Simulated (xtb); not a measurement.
Harmonic IR lines of one isomer of C$_{2}$H$_{7}$NO, unscaled. Level of theory: GFN2-xTB run with xtb.

wavenumber (cm⁻¹): 249 (m), 300 (m), 408 (w), 507 (w), 873 (w), 944 (s), 965 (w), 988 (vw), 1101 (vs), 1194 (m), 1258 (m), 1309 (w), 1359 (m), 1397 (w), 1565 (w), 2835 (m), 3029 (w), 3034 (w), 3062 (w)

Which structure gives these lines?
A. `C[C@@H](N)O`
B. `CNCO`
C. `COCN`

A, `C[C@@H](N)O`
